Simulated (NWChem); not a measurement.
```tsv
	SMILES	formula	geometry optimised at
A	FC(F)=C[SiH2]Cl	C2H3ClF2Si	PBE0/def2-SVP
B	C([SiH](F)F)#CC	C3H4F2Si	PBE-D3(BJ)/def2-SVP
C	FC=C=CCl	C3H2ClF	PBE0/def2-SVP
D	O=C[Si](O)(O)F	CH3FO3Si	PBE0/def2-SVP
```

Q: Rank by solvation free energy in water, lowest first, as NWChem gives it at PBE0/def2-SVP with SMD on gas-phase geometries. Flexible species stand in one conformer each, which need not be the lowest.

A: D (-7.9 kcal/mol), B (-0.5 kcal/mol), C (0.5 kcal/mol), A (2.3 kcal/mol)
